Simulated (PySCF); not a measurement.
**Finite-field polarisability of At⁻ (astatine, charge -1)**

[Rn], closed-shell 1S. Computed with PySCF 2.14 in aug-cc-pVQZ-PP with ECP60MDF (7s7p5d3f2g, 92 functions), with a scalar-relativistic core potential. Frozen: 5s2 5p6 5d10. Energy changes in a uniform field (μhartree):

```tsv
axis	F (au)	HF	MP2	CCSD	CCSD(T)
x	0.0016	-94.394	-101.436	-99.392	-101.629
x	0.0032	-377.885	-406.133	-397.937	-406.923
```

Q: Derive α along x at CCSD(T) from the two fields.

A: With ΔE = −αF²/2 − γF⁴/24, α = −(16 ΔE(F) − ΔE(2F))/(6F²) = 79.37 bohr³.

Q: And the mean polarisability at each level?

A: HF 73.73, MP2 79.22, CCSD 77.63, CCSD(T) 79.37 bohr³.

The polarisability of an anion needs two sets of diffuse s and p functions; this basis lacks them, so these values show the method and not the converged property.
